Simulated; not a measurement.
Breaking the C3–H4 bond in CH4Be (SMILES [BeH][CH3]) (multiplicity 1 held, fragments rigid). Energies count from the point at 1.095 Å.
Geometry at that point (charge 0, multiplicity 1):
```
atom    x (Å)    y (Å)    z (Å)
----  -------  -------  -------
Be    -0.9385  -0.4948  -0.1342
H     -2.1072  -1.1109  -0.3012
C      0.5312   0.2800   0.0759
H      1.0155  -0.0062   1.0158
H      0.4218   1.3697   0.0949
H      1.2371   0.0463  -0.7283
```

Restricted levels (R-, RO-) in cc, def2 and unpolarised 6-31G sets keep to the state of the molecule at rest. Active spaces are followed from a long bond inwards. Levels need not reach the same state.

Cores are frozen in the correlated methods.

Programs: an electronic-structure code (Gaussian basis) for Hartree–Fock, density functionals and correlated methods. Values without a source in brackets are computed.

R-PBE/cc-pVTZ gives 569.9 kJ/mol for the energy at R = 3.505 Å.

Q: Where do these levels fall relative to PBE: R-r2SCAN/cc-pVTZ, R-B3LYP/cc-pVTZ, R-wB97X-V/cc-pVTZ, R-MP2/cc-pVTZ, R-CCSD(T)/cc-pVTZ, SC-NEVPT2 on CASSCF(2,2)/cc-pVTZ, FIC-MRCISD+Q on CASSCF(2,2)/cc-pVTZ.

A: R-r2SCAN/cc-pVTZ 34.5; R-B3LYP/cc-pVTZ 36.3; R-wB97X-V/cc-pVTZ 131.2; R-MP2/cc-pVTZ 64.5; R-CCSD(T)/cc-pVTZ -156.8; SC-NEVPT2 on CASSCF(2,2)/cc-pVTZ -114.2; FIC-MRCISD+Q on CASSCF(2,2)/cc-pVTZ -107.8 kJ/mol. 4 of 7 lie above PBE; the widest gap is to R-CCSD(T)/cc-pVTZ. That level falls below both multireference levels because restricted CCSD(T) breaks down on a bond stretched this far, where its curve typically turns over: its value is a failure of the method, not the bond's true energy.

Doubts at one or more of the structures used: a restricted determinant that unrestricted orbitals would lower (R-PBE/cc-pVTZ, R-r2SCAN/cc-pVTZ, R-B3LYP/cc-pVTZ, R-wB97X-V/cc-pVTZ, R-MP2/cc-pVTZ, R-CCSD(T)/cc-pVTZ); other coupled-cluster roots lie near (R-CCSD(T)/cc-pVTZ); T1 above 0.05 (R-CCSD(T)/cc-pVTZ).

The program is a first-principles code.
